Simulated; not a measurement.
Reaction (isomerisation): `[SiH3]OCCCl` → `OCC[SiH2]Cl`

Program: an electronic-structure code. Geometries: PBE0-D4/def2-TZVP. ΔE: electronic, gas phase. CBS: MP2 limit from def2 TZ/QZ plus the TZ coupled-cluster correction, frozen cores. Functionals use def2-TZVPP. B3LYP here is the variant with VWN-RPA as its local correlation; programs differ in this. Each species was taken in one conformer, which may not be the lowest.

| level | ΔE (kcal/mol) | difference from CCSD(T)/CBS |
| --- | --- | --- |
| ωB97X-V | -15.5 | 0.4 |
| ωB97M-V | -16.5 | -0.6 |
| B2PLYP | -14.5 | 1.4 |
| r2SCAN | -16.8 | -0.9 |
| PBE0 | -17.4 | -1.5 |
| B3LYP | -14.2 | 1.7 |
| HF/def2-TZVPP | -11.8 | 4.1 |
| SCS-MP2/def2-TZVPP | -14.2 | 1.7 |
| CCSD(T)/def2-TZVPP | -15.2 | 0.7 |
| MP2/CBS(def2) | -16.9 | -1.0 |
| CCSD(T)/CBS | -15.9 | 0 |

Largest T1 diagnostic among the species: 0.010.

In def2-TZVPP, CCSD(T) changes the Hartree–Fock value by −3.4 kcal/mol (the triples alone add −0.2 kcal/mol) and MP2 changes it by −4.4 kcal/mol.

CCSD(T)/CBS has its own doubt, a few kJ/mol and more with outer-core shells, so smaller differences from it don't rank the levels.

Wall-clock times of runs on species here (12 atoms): PBE0-D4/def2-TZVPP single point (2 runs), 3.4 to 3.6 s each; PBE0-D4/def2-TZVP vibrational analysis, 3.6 min. They ran on 4 threads of Arm Neoverse V1 or Arm Neoverse V2 (where recorded). Some hosts were shared with other jobs. The program was a development build.
